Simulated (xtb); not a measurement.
C3H4O3, charge +2, singlet, geometry from GFN2-xTB of the parent state (a state made from the parent by changing its charge); xtb with GFN1-xTB.

Here is a job for xtb.
```
$ xtb mol.xyz --gfn 1 --chrg 2 --uhf 0 --json

# file mol.xyz
10

O      2.02364805    -0.10196367    -0.02219553
C      0.84129222    -0.04238941    -0.00922736
O      0.02528031    -1.10906625     0.06015929
C     -1.32923011    -0.70405933     0.05664352
C     -1.25265770     0.83415051    -0.02832517
O      0.13529665     1.10097540    -0.06192051
H     -1.80468390    -1.05510197     0.97634301
H     -1.82913313    -1.15234299    -0.80606914
H     -1.71042935     1.23221471    -0.93778897
H     -1.68598012     1.32945573     0.84462318
```

The log (banner, timings and long lists left out):

```
   ID    Z sym.   atoms
    1    8 O      1, 3, 6
    2    6 C      2, 4, 5
    3    1 H      7-10

           -------------------------------------------------
          |                Calculation Setup                |
           -------------------------------------------------

           -------------------------------------------------
          |                 G F N 1 - x T B                 |
           -------------------------------------------------

          ...................................................
          :                      SETUP                      :
          :.................................................:
          :  # basis functions                  32          :
          :  # atomic orbitals                  32          :
          :  # shells                           20          :
          :  # electrons                        32          :
          :  # halogen bonds                     0          :
          :  max. iterations                   250          :
          :  Hamiltonian                  GFN1-xTB          :
          :  restarted?                      false          :
          :  GBSA solvation                  false          :
          :  PC potential                    false          :
          :  electronic temp.          300.0000000     K    :
          :  accuracy                    1.0000000          :
          :  -> integral cutoff          0.2500000E+02      :
          :  -> integral neglect         0.1000000E-07      :
          :  -> SCF convergence          0.1000000E-05 Eh   :
          :  -> wf. convergence          0.2000000E-04 e    :
          :  Broyden damping             0.4000000          :
          :  net charge                          2          :
          :  unpaired electrons                  0          :
          ...................................................

 iter      E             dE          RMSdq      gap      omega  full diag
   1    -21.0136542 -0.210137E+02  0.780E+00    1.05       0.0  T
   2    -20.5023582  0.511296E+00  0.776E+00    1.23       1.0  T
   3    -21.1696919 -0.667334E+00  0.424E+00    1.38       1.0  T
   4    -21.2484898 -0.787979E-01  0.209E+00    0.72       1.0  T
   5    -20.7104227  0.538067E+00  0.493E+00    0.61       1.0  T
   6    -21.2582739 -0.547851E+00  0.151E+00    0.59       1.0  T
   7    -21.2627971 -0.452327E-02  0.142E+00    0.41       1.0  T
   8    -21.2654480 -0.265088E-02  0.136E+00    0.32       1.0  T
[...]
 243    -21.2807312  0.228142E-01  0.105E+00    0.17       1.0  T
 244    -21.2193862  0.613450E-01  0.187E+00    0.01       1.0  T
 245    -21.2713023 -0.519161E-01  0.122E+00    0.23       1.0  T
 246    -21.3047978 -0.334955E-01  0.363E-01    0.05       1.0  T
 247    -21.2820829  0.227149E-01  0.102E+00    0.16       1.0  T
 248    -21.2239877  0.580952E-01  0.182E+00    0.00       1.0  T
 249    -21.2718721 -0.478844E-01  0.121E+00    0.22       1.0  T
 250    -21.3028565 -0.309844E-01  0.456E-01    0.05       1.0  T

   *** convergence criteria cannot be satisfied within 250 iterations ***

         #    Occupation            Energy/Eh            Energy/eV
      -------------------------------------------------------------
         1        2.0000           -1.3655429             -37.1583
       ...           ...                  ...                  ...
        10        2.0000           -1.1063862             -30.1063
        11        2.0000           -1.0853523             -29.5339
        12        2.0000           -1.0835584             -29.4851
        13        2.0000           -1.0721342             -29.1743
        14        2.0000           -1.0362966             -28.1991
        15        2.0000           -1.0073474             -27.4113
        16        1.4211           -0.9870276             -26.8584 (HOMO)
        17        0.5789           -0.9853214             -26.8120 (LUMO)
        18                         -0.7275213             -19.7969
        19                         -0.6195911             -16.8599
        20                         -0.6112172             -16.6321
ERROR STOP

Error termination. Backtrace:
        21                         -0.5856984             -15.9377
       ...                                ...                  ...
        32                          0.3140842               8.5467
      -------------------------------------------------------------
                  HL-Gap            0.0017062 Eh            0.0464 eV
             Fermi-level           -0.9861745 Eh          -26.8352 eV

########################################################################
[ERROR] Program stopped due to fatal error
-3- Single point calculation terminated
-2- xtb_calculator_singlepoint: Electronic structure method terminated
-1- scf: Self consistent charge iterator did not converge
########################################################################

abnormal termination of xtb
```

The run did not converge; its last values are not results.
